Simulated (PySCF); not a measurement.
Job file and geometry (Å, from PBE0-D3(BJ)/def2-SVP) of an NMR shielding run on SMILES C1CC[Si@H](N(C)C)[SiH2]1, C$_{5}$H$_{15}$NSi$_{2}$, GIAO wB97X-D/pcSseg-1 NMR shielding, non-relativistic, gas phase (PySCF); density fitting, a coarse starting grid and PySCF grid level 2 are the driver's defaults:

```
$ OMP_NUM_THREADS=1 python probes_run.py task.json out

{"job": {"kind": "nmr", "xc": "wB97X-D", "basis": "pcSseg-1", "pop": false}, "charge": 0, "multiplicity": 1}
C     -2.843233    -1.281941     0.742627
N     -2.102581    -0.344272    -0.064137
C     -2.877362     0.246829    -1.125441
Si    -0.722298     0.483851     0.609438
C      0.488249    -0.729814     1.435052
C      1.922278    -0.235783     1.185358
C      2.194615     0.020314    -0.305125
Si     0.841955     1.183363    -0.988013
H     -2.188986    -1.760948     1.487173
H     -3.688251    -0.814298     1.290571
H     -3.268283    -2.086982     0.114678
H     -3.292802    -0.535426    -1.787773
H     -2.247586     0.902021    -1.746895
H     -3.732399     0.852561    -0.758920
H     -1.085172     1.567045     1.594525
H      0.345317    -1.715361     0.957078
H      0.295013    -0.859190     2.511842
H      2.089016     0.699597     1.750857
H      2.652131    -0.958982     1.588707
H      3.207204     0.422555    -0.466024
H      2.137637    -0.930041    -0.864399
H      1.251657     2.619898    -0.878448
H      0.506121     0.899976    -2.419180
```

Task: What does the program print?

Result: 
```
coarse grid: 19040 points
cycle   1  E = -833.0788346139  dE =  7.885e-01  |g| = 3.628e-01  |ddm| = 4.115e+00
cycle   2  E = -833.0947028568  dE = -1.587e-02  |g| = 3.086e-01  |ddm| = 5.947e-01
cycle   3  E = -833.1152530331  dE = -2.055e-02  |g| = 5.112e-02  |ddm| = 2.778e-01
cycle   4  E = -833.1158262842  dE = -5.733e-04  |g| = 2.189e-02  |ddm| = 7.470e-02
cycle   5  E = -833.1159347647  dE = -1.085e-04  |g| = 4.043e-03  |ddm| = 2.125e-02
cycle   6  E = -833.1159397331  dE = -4.968e-06  |g| = 1.083e-03  |ddm| = 7.549e-03
final grid: 171464 points
cycle   7  E = -833.1713132422  dE = -2.946e-04  |g| = 6.763e-03  |ddm| = 4.592e-02
cycle   8  E = -833.1713202117  dE = -6.969e-06  |g| = 5.456e-03  |ddm| = 1.305e-02
cycle   9  E = -833.1713264773  dE = -6.266e-06  |g| = 9.452e-04  |ddm| = 4.532e-03
cycle  10  E = -833.1713267154  dE = -2.382e-07  |g| = 4.500e-04  |ddm| = 1.672e-03
cycle  11  E = -833.1713267637  dE = -4.831e-08  |g| = 1.196e-04  |ddm| = 5.689e-04
cycle  12  E = -833.1713267682  dE = -4.459e-09  |g| = 2.692e-05  |ddm| = 1.984e-04
cycle  13  E = -833.1713267686  dE = -4.079e-10  |g| = 9.451e-06  |ddm| = 9.139e-05
converged SCF energy = -833.1713267686

GIAO shielding tensors (ppm)
atom      isotropic    diamagn.    paramagn.     s11        s22        s33       span
  0 C      144.566     241.845     -97.278    122.574    127.264    183.861     61.287
  1 N      253.068     328.725     -75.657    220.659    265.341    273.205     52.546
  2 C      141.614     242.324    -100.710    118.768    122.660    183.414     64.646
  3 Si     356.992     883.279    -526.287    276.893    357.846    436.237    159.345
  4 C      167.772     257.042     -89.270    158.326    160.248    184.742     26.416
  5 C      160.062     247.215     -87.153    140.659    166.603    172.924     32.266
  6 C      174.477     254.050     -79.572    160.168    169.551    193.713     33.545
  7 Si     422.058     882.086    -460.028    394.130    407.330    464.714     70.584
  8 H       28.840      29.922      -1.082     23.058     29.405     34.057     10.999
  9 H       29.089      27.100       1.988     24.849     26.267     36.150     11.301
 10 H       29.108      28.271       0.837     24.907     26.202     36.216     11.309
 11 H       28.974      28.621       0.353     24.835     26.031     36.057     11.222
 12 H       28.701      30.159      -1.458     23.273     28.968     33.861     10.588
 13 H       29.014      27.459       1.556     24.814     26.231     35.999     11.185
 14 H       26.516      31.104      -4.588     22.794     25.128     31.625      8.831
 15 H       30.997      34.699      -3.702     26.404     30.070     36.517     10.113
 16 H       30.010      31.958      -1.948     24.617     28.721     36.692     12.075
 17 H       30.462      31.299      -0.838     25.885     28.373     37.127     11.242
 18 H       29.241      29.578      -0.337     22.877     27.681     37.165     14.288
 19 H       30.201      29.595       0.605     24.670     27.584     38.349     13.679
 20 H       30.865      32.555      -1.690     26.672     28.243     37.680     11.007
 21 H       27.831      30.021      -2.190     24.183     25.422     33.888      9.705
 22 H       27.635      30.532      -2.896     24.407     25.624     32.874      8.467
```

Task: Turn these shieldings into chemical shifts. Referencing at the same level of theory: 13C (σ = 184.54 ppm), 29Si (σ = 352.93 ppm), 1H (σ = 31.38 ppm) vs TMS; 15N (σ = 263.98 ppm) vs NH3.

Result: Averaging equivalent atoms: C 0/2: 41.4; C 5: 24.5; C 4: 16.8; C 6: 10.1; N 1: 10.9; Si 3: -4.1; Si 7: -69.1; H 14: 4.86; H 22: 3.74; H 21: 3.55; H 8/9/10/11/12/13: 2.43; H 18: 2.14; H 16: 1.37; H 19: 1.18; H 17: 0.92; H 20: 0.52; H 15: 0.38 ppm. Experimental scales use liquid or dissolved standards, which lie at an offset from isolated NH3 (liquid NH3: subtract about 20 ppm).

Size and cost of the density-fitted run: 225 basis functions, 60 s wall time on 1 thread of an Arm Neoverse V1, shared host; peak memory 1.2 GiB.
